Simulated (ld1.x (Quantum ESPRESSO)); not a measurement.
**Pseudopotential generation for Yb: TM, PW91, scalar-relativistic.**

```
Element                 : Yb
Generator               : ld1.x (Quantum ESPRESSO) 7.5
Type                    : norm-conserving Troullier–Martins (Kleinman–Bylander form)
Functional              : PW91
Relativity              : scalar-relativistic
Frozen core             : [Kr] 4d10
Valence charge          : 24
Reference configuration : 4f14 5s2 5p6 5d0 6s0 6p0 (charge +2)
Partial waves           : 5s (bound): rc 1.10 bohr; 5p (bound): rc 2.10 bohr; 5d (bound, empty): rc 2.35 bohr; 4f (bound): rc 0.80 bohr
Local potential         : all-electron potential smoothed inside 1.85 bohr (lloc = -1)
Core correction         : Bessel-smoothed model core, default radius (core density twice the valence density)
```

Task: Does the generator finish with these settings?

Result: Yes, a potential is produced.

Task: Does the potential have ghost states?

Result: Ghost state, extra bound levels that the all-electron valence spectrum of the same l lacks: s at -37701.9 eV (other channels not judged). A true bound ghost makes a file unfit for plane-wave use.

Its largest configuration-test error is -287 meV (4f14 5s2 5p6 5d0 6s2 6p0). 2 of 7 tests not solved or not reliable. Not counted: 4f13 5s2 5p6 5d1 6s1 6p0 (solver errors, printed error -3.3 eV); 4f13 5s2 5p6 5d0 6s2 6p0 (solver errors, printed error -5832 eV).

Timing: the run behind this took 3.1 s on one thread (processor not recorded).
